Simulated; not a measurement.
A set of 12 reactions (redistribution), with CCSD(T)/CBS values in kJ/mol:

```json
{"reaction": "`[F][InH][SiH3]` + `[Cl][Ge]([Cl])([Cl])[I]` → `[SiH3][Ge]([Cl])([Cl])[Cl]` + `[F][InH][I]`", "ΔE": "-67.9"}
{"reaction": "`[NH2][GeH2][SiH2]O` + `NB(F)S` → `[NH2][GeH2][SiH](N)O` + `FBS`", "ΔE": "44.8"}
{"reaction": "`F[Si](F)([SeH])[SeH]` + `[F][Hf]([F])([SeH])[SeH]` → `[F][Hf]([SeH])([SeH])[SeH]` + `F[Si](F)(F)[SeH]`", "ΔE": "-11.3"}
{"reaction": "`C#[C][Hf]([F])([Cl])[Cl]` + `CC(C)[NH][Sn]([Cl])([Cl])[Cl]` → `CC(C)[NH][Hf]([F])([Cl])[Cl]` + `C#[C][Sn]([Cl])([Cl])[Cl]`", "ΔE": "-46.3"}
{"reaction": "`CN[SiH](N)N` + `C[BH][ZnH]` → `CB[SiH](N)N` + `C[NH][ZnH]`", "ΔE": "58.4"}
{"reaction": "`[NH2][GeH2][SiH2]O` + `FC(S)=[Se]` → `O[SiH2][GeH2][SH]` + `NC(F)=[Se]`", "ΔE": "-87.0"}
{"reaction": "`FCN[SiH2][SiH3]` + `C[SiH2]CC=S` → `[SiH3][SiH2]CC=S` + `C[SiH2]NCF`", "ΔE": "-9.0"}
{"reaction": "`N[SiH2]C[SiH](N)F` + `B/C=C/CF` → `B/C=C\\[SiH](N)F` + `N[SiH2]CCF`", "ΔE": "44.0"}
{"reaction": "`C[CH2][AlH][Br]` + `O[SiH](O)CCl` → `C[CH2][Al]([Cl])[Br]` + `C[SiH](O)O`", "ΔE": "-245.5"}
{"reaction": "`BO[SiH](O)[SiH3]` + `N[SiH2][GeH2][SH]` → `BO[SiH](N)[SiH3]` + `O[SiH2][GeH2][SH]`", "ΔE": "3.2"}
{"reaction": "`CB[SiH2]C` + `BS[SiH3]` → `BS[SiH2]BC` + `C[SiH3]`", "ΔE": "-8.8"}
{"reaction": "`C[SiH](F)[SiH2]Cl` + `B[SiH](O)[SiH3]` → `O[SiH](F)[SiH2]Cl` + `B[SiH](C)[SiH3]`", "ΔE": "-23.0"}
```

Isolated molecules relaxed with PBE0-D4/def2-TZVP; ΔE leaves out vibrations. CCSD(T)/CBS adds triple-zeta CCSD(T) − MP2 to the extrapolated MP2 energy (def2 sets, frozen cores). This one scheme is used for every species. Double bonds are as drawn, so ΔE can hold a change between cis and trans. DFT in def2-TZVPP. B3LYP here is the variant with VWN-RPA as its local correlation; programs differ in this. def2 core potentials past Kr. For Br, Ge, Hf, I, In, Se, Sn outer-core shells are correlated without core-valence functions, which leaves a few kJ/mol of doubt a bond. Scalar relativity is left out up to krypton. Each species was taken in one conformer, which may not be the lowest.

Q: Give the mean, mean absolute and largest difference (level minus CCSD(T)/CBS, kJ/mol) for: PBE-D4, B3LYP-D4, ωB97X-V, PBE, r2SCAN, PBE0, B3LYP, MP2/def2-TZVPP, SCS-MP2/def2-TZVPP, CCSD/def2-TZVPP, HF/def2-QZVPP, MP2/def2-QZVPP, MP2/CBS(def2), CCSD/CBS(def2). (Best estimate.)

A: The calculation gave: 
| level | mean | mean absolute | largest |
| --- | --- | --- | --- |
| PBE-D4 | 4.7 | 6.7 | 22.8 |
| B3LYP-D4 | 2.5 | 4.1 | 14.4 |
| ωB97X-V | 1.7 | 4.4 | 17.1 |
| PBE | 4.5 | 6.0 | 22.4 |
| r2SCAN | 2.0 | 4.2 | 11.6 |
| PBE0 | 2.0 | 4.6 | -13.2 |
| B3LYP | 2.2 | 3.7 | 13.7 |
| MP2/def2-TZVPP | -0.7 | 3.1 | -7.5 |
| SCS-MP2/def2-TZVPP | -0.3 | 1.6 | 5.5 |
| CCSD/def2-TZVPP | -0.8 | 2.4 | -10.0 |
| HF/def2-QZVPP | -4.8 | 9.6 | -48.6 |
| MP2/def2-QZVPP | -0.8 | 2.7 | -6.9 |
| MP2/CBS(def2) | -0.7 | 2.3 | -7.4 |
| CCSD/CBS(def2) | -0.8 | 1.9 | -8.7 |

The largest T1 diagnostic in the set is 0.016, for `[SiH3][SiH2]CC=S` (customary mark 0.02).

CCSD(T)/CBS is a level of theory with its own doubt, and the functionals carry their triple-zeta basis error, so these figures describe this set and don't rank the functionals.

Wall times of runs on species here (4 to 16 atoms): PBE-D4/def2-TZVPP single point (46 runs), 0.7 to 8 s each on 2 to 4 threads, plus one NVIDIA H100 GPU for 5 of the runs; B3LYP-D4/def2-TZVPP single point (46 runs), 0.9 to 13 s each on 2 to 4 threads, plus one NVIDIA H100 GPU for 5 of the runs; wB97X-V/def2-TZVPP single point (46 runs), 1.8 to 20 s each on 2 to 4 threads, plus one NVIDIA H100 GPU for 5 of the runs; PBE0-D4/def2-TZVP relaxation (46 runs), 2.9 s to 2 min each on 2 to 4 threads, plus one NVIDIA H100 GPU for 6 of the runs; CCSD(T)/def2-QZVPP single point (2 runs), 14 s to 3.1 min each on 2 threads, plus one NVIDIA H100 GPU for one of the runs; PBE0-D4/def2-TZVP vibrational analysis (28 runs), 15 s to 9.6 min each on 2 to 4 threads, plus one NVIDIA H100 GPU for 3 of the runs. They ran on various AMD EPYC, Arm Neoverse and Intel Xeon processors (where recorded). Some hosts and some GPUs were shared, and the program was a development build.
